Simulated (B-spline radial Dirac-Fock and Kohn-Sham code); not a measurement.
Elastic scattering of 200 eV electrons by the Po atom

The computed values come from a B-spline atomic structure program: relativistic (Dirac) partial waves in the static field of the Dirac-Fock atom with Furness-McCarthy exchange, without polarisation or absorption potentials. Below a few hundred eV the neglected polarisation potential matters, most of all at small angles.

| θ (°) | dσ/dΩ (a₀²/sr) | Sherman function |
| --- | --- | --- |
| 0 | 102 | 0.000 |
| 1 | 101 | 0.000 |
| 2 | 98.9 | 0.000 |
| 3 | 95.4 | 0.001 |
| 5 | 85.4 | 0.001 |
| 7 | 73.1 | 0.002 |
| 10 | 54.5 | 0.004 |
| 15 | 31.5 | 0.013 |
| 20 | 18.6 | 0.027 |
| 25 | 10.8 | 0.044 |
| 30 | 5.49 | 0.065 |
| 40 | 0.823 | 0.003 |
| 50 | 1.16 | -0.186 |
| 60 | 1.77 | -0.113 |
| 70 | 1.15 | -0.062 |
| 80 | 0.359 | 0.085 |
| 90 | 0.100 | 0.481 |
| 100 | 0.0867 | 0.140 |
| 110 | 0.0765 | -0.368 |
| 120 | 0.169 | -0.270 |
| 130 | 0.305 | -0.134 |
| 140 | 0.240 | -0.105 |
| 150 | 0.0391 | -0.241 |
| 160 | 0.0692 | 0.007 |
| 170 | 0.394 | 0.007 |
| 180 | 0.598 | 0.000 |

Q: What integrated cross sections go with this distribution?

A: The total elastic cross section is 27.9 a₀², the first transport cross section 4.94 a₀² and the second, weighted with (3/2) sin²θ, 8.97 a₀². The mean deflection is ⟨1 − cos θ⟩ = 0.177, and 3.4 % of the collisions scatter beyond 90°.

On this grid of angles the cross section has minima near 40°, 110°, 150°, from interference among the few low partial waves with large phase shifts.

Phase shifts modulo π (rad) for κ = −1 to −5: 0.838, -1.561, -1.050, -1.049, -1.322.
